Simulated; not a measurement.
Input (CCSD(T)/def2-SVPD):

Input:
```yaml
crystal:
  periodic: [false, false, false]
  atoms:
    - {symbol: Pb, position_ang: [0.00370110, -0.00395228, 0.48272304]}
    - {symbol: Cl, position_ang: [1.30562040, 1.59907514, -1.16127885]}
    - {symbol: Cl, position_ang: [-1.32347278, -1.58001119, -1.16714994]}
basis:
  gaussian:
    orbitals: def2-SVPD
total_charge: -1
magnetization: {spin_polarized: true, initial_magnetization: 1}
correlation: {method: ccsd_t, electrons: outside_noble_gas}
output: {forces: true}
```

End of the output:

```
mean field evaluation 8: about -30224.5159 eV, gradient 8.1e-4 eV
mean field evaluation 16: about -30223.7773 eV, gradient 8.2e0 eV
mean field evaluation 32: about -30221.0839 eV, gradient 6.1e0 eV
mean field evaluation 64: about -30222.4505 eV, gradient 6.3e-4 eV
mean field evaluation 96: about -30222.9606 eV, gradient 3.5e-3 eV
mean field evaluation 128: about -30220.0027 eV, gradient 2.6e0 eV
mean field -30224.51597078 eV, -1110.7304750136 hartree, gradient 1.8e-6 eV, S^2 0.760297; 4 other end points of the search recorded, 0 dependent functions left out
determinant -30224.51597078 eV, -1110.7304750136 hartree, with singles and doubles -30234.89392447 eV, -1111.1118577773 hartree
determinant -30222.96056828 eV, -1110.6733150258 hartree, with singles and doubles -30233.47048234 eV, -1111.0595472435 hartree
determinant -30222.45050507 eV, -1110.6545705487 hartree, with singles and doubles -30232.98869273 eV, -1111.0418418019 hartree
19 core orbitals not correlated
reference -30224.51597078 eV, -1110.7304750136 hartree; 10, 9 occupied and 57, 58 virtual orbitals, 911 factors
densities: 0.54 GiB planned
second order -9.58301006 eV of doubles, -0.00000000 eV of singles
coupled cluster: 0.41 GiB planned
cycle   1  -10.37807431 eV  change   -1.2e-4 eV  update   4.5e-4
cycle   2  -10.37808068 eV  change   -6.4e-6 eV  update   2.6e-4
cycle   3  -10.37806233 eV  change    1.8e-5 eV  update   1.5e-4
cycle   4  -10.37807676 eV  change   -1.4e-5 eV  update   3.1e-5
cycle   5  -10.37810753 eV  change   -3.1e-5 eV  update   1.3e-5
cycle   6  -10.37811447 eV  change   -6.9e-6 eV  update   4.8e-6
cycle   7  -10.37811129 eV  change    3.2e-6 eV  update   1.8e-6
cycle   8  -10.37810909 eV  change    2.2e-6 eV  update   6.9e-7
perturbative correction -0.30432990 eV, -0.0111839174 hartree
the calculation of the forces begins
Total energy: -30235.19840977 eV, -1111.1230474055 hartree
Atom 0 at     0.003701    -0.003952     0.482723 Å, force     0.003953    -0.004221     0.515536 eV/Å
Atom 1 at     1.305620     1.599075    -1.161279 Å, force     0.180960     0.223317    -0.257359 eV/Å
Atom 2 at    -1.323473    -1.580011    -1.167150 Å, force    -0.184913    -0.219096    -0.258176 eV/Å
Dipole moment:     0.008659    -0.009247     1.129399 e Å
```
